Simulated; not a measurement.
closo-1,2-C2B4 (C₂H₆B₄). The state is a singlet with charge 0. Geometry PBE0-D4/def2-SVP; atoms count from 1.

Cartesian coordinates in Å:
```
B -0.9880 0.2273 -0.6731
B -0.0336 -1.1830 -0.3594
B 0.7155 0.2273 -0.9829
B 0.9934 -0.2348 0.6626
C 0.0542 1.0221 0.2732
C -0.6145 -0.2367 0.8298
H 0.0177 2.0315 0.6765
H -2.0236 0.5604 -1.1638
H -1.2346 -0.3259 1.7188
H -0.1669 -2.3527 -0.5664
H 1.4084 0.6126 -1.8775
H 1.8720 -0.3480 1.4622
```

Another isomer (singlet) lies 0.37 eV lower at PBE0-D4/def2-TZVP; other spin states weren't run for this one.

Estimate the Mulliken populations from the PBE0/def2-TZVP orbitals of the program.


```json
{"atom": "B1", "charge (e)": "-0.05"}
{"atom": "B2", "charge (e)": "-0.09"}
{"atom": "B3", "charge (e)": "-0.09"}
{"atom": "B4", "charge (e)": "-0.05"}
{"atom": "C5", "charge (e)": "-0.19"}
{"atom": "C6", "charge (e)": "-0.19"}
{"atom": "H7", "charge (e)": "0.17"}
{"atom": "H8", "charge (e)": "0.08"}
{"atom": "H9", "charge (e)": "0.17"}
{"atom": "H10", "charge (e)": "0.08"}
{"atom": "H11", "charge (e)": "0.08"}
{"atom": "H12", "charge (e)": "0.08"}
```
Mulliken values depend strongly on the basis.

And the Mayer bond orders between heavy atoms (over 0.3)?

B1–B2 0.65 (1.73 Å); B1–B3 0.65 (1.73 Å); B1–C5 0.68 (1.62 Å); B1–C6 0.68 (1.62 Å); B2–B3 0.79 (1.71 Å); B2–B4 0.65 (1.73 Å); B2–C6 0.72 (1.63 Å); B3–B4 0.65 (1.73 Å); B3–C5 0.72 (1.63 Å); B4–C5 0.68 (1.62 Å); B4–C6 0.68 (1.62 Å); C5–C6 0.92 (1.53 Å).
